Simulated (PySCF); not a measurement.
## Telling isomers of C₇H₁₃FOSi apart by NMR

Theoretical values (PySCF): σ from GIAO-PBE0/pcSseg-1, geometry from GFN2-xTB. Isolated molecule, single conformer, equivalent nuclei averaged, non-relativistic Hamiltonian.

Shifts are taken against calculated references (same method and geometry level): 1H (σ = 31.72 ppm), 13C (σ = 186.93 ppm) against TMS. Splittings of carbon signals by F and P are missing where no couplings were computed. Where no couplings were computed, multiplicities follow the n + 1 count of equivalent neighbours, and m marks all less simple cases (inequivalent or close neighbours, rings, F or P nearby). Shifts are as computed. Against solution values, carbons near 30 ppm lie about +3 ppm off and those near 130 ppm about +5 ppm. Of 1211 compounds with measured shifts, 218 miss one by over three times the rms of a fit or turn the order of signals round; such compounds aren't used in these exercises. OH and NH positions are gas-phase values without hydrogen bonding to other molecules.

(1) Tabulate the signals of `C[C@@H]1C[C@]12COC[C@@H](F)[SiH2]2`, `C/C(=C(\[SiH3])C(=O)F)C(C)C`, `C/C(C(=O)F)=C(\[SiH3])C(C)C`, `C=C(C)/C=C(\CCF)[SiH2]O` and their relative energies.

(2) What is the quickest way to tell C/C(C(=O)F)=C(\[SiH3])C(C)C from C=C(C)/C=C(\CCF)[SiH2]O?

(3) What is the quickest way to tell C/C(=C(\[SiH3])C(=O)F)C(C)C from C/C(C(=O)F)=C(\[SiH3])C(C)C?

(4) What is the quickest way to tell C/C(=C(\[SiH3])C(=O)F)C(C)C from C=C(C)/C=C(\CCF)[SiH2]O?

Results:

(1) 
```tsv
SMILES	carbon types	δC	δH	E rel. (kcal/mol)
C[C@@H]1C[C@]12COC[C@@H](F)[SiH2]2	1×C 2×CH 3×CH2 1×CH3	83.8, 75.7, 75.4, 21.6, 15.9, 15.6, 10.8	4.99 (m, 1H), 4.72 (m, 1H), 4.34 (m, 1H), 3.91 (m, 1H), 3.65 (m, 1H), 3.60 (m, 1H), 3.54 (m, 1H), 1.23 (d, 3H), 0.86 (m, 1H), 0.48 (m, 1H), -0.04 (m, 1H)	23.8
C/C(=C(\[SiH3])C(=O)F)C(C)C	3×C 1×CH 3×CH3	194.2, 167.7, 120.0, 37.4, 21.7, 18.9	4.30 (s, 3H), 4.12 (sept, 1H), 2.02 (s, 3H), 1.08 (d, 6H)	0.0
C/C(C(=O)F)=C(\[SiH3])C(C)C	3×C 1×CH 3×CH3	183.5, 164.4, 135.4, 34.3, 24.0, 22.7	5.14 (sept, 1H), 4.25 (s, 3H), 2.15 (s, 3H), 1.05 (d, 6H)	2.9
C=C(C)/C=C(\CCF)[SiH2]O	2×C 1×CH 3×CH2 1×CH3	150.4, 150.1, 146.9, 120.9, 92.1, 36.7, 27.3	6.28 (s, 1H), 5.40 (br s, 1H), 5.18 (s, 2H), 4.84 (m, 2H), 4.57 (br s, 1H), 2.92 (m, 2H), 1.93 (s, 3H), 1.89 (br s, 1H)	0.2
```

Energies are electronic energies at PBE0/pcSseg-1 on these geometries, without zero-point or thermal terms, each for the one conformer computed, which needn't be the lowest.

(2) Count the carbon signals: 6 against 7. The first has an allylic sp3 CH at 34.3 ppm, the second an alkene CH at 146.9 ppm. Their most deshielded carbons lie at 183.5 and 150.4 ppm. In the proton spectra the most deshielded non-exchanging signals are 5.14 (sept, 1H) and 6.28 (s, 1H).

(3) Both give the same number of carbon signals, with the same numbers of each carbon type, so the positions decide. The first has an α carbon of a C=C–C=O unit (C) at 120.0 ppm, the second an α carbon of a C=C–C=O unit (C) at 135.4 ppm. Their most deshielded carbons lie at 194.2 and 183.5 ppm. In the proton spectra the most deshielded non-exchanging signals are 4.30 (s, 3H) and 5.14 (sept, 1H).

(4) Count the carbon signals: 6 against 7. The first has an allylic sp3 CH at 37.4 ppm, the second an alkene CH at 146.9 ppm. Their most deshielded carbons lie at 194.2 and 150.4 ppm. In the proton spectra the most deshielded non-exchanging signals are 4.30 (s, 3H) and 6.28 (s, 1H).

Timing: 4 timed runs behind this (PBE0/pcSseg-1 NMR shielding; inputs of 23 atoms) took 46 s to 3.5 min of wall time each, on one thread of various Arm Neoverse and Intel Xeon processors (where recorded). Some hosts were shared with other jobs, which can slow a run.
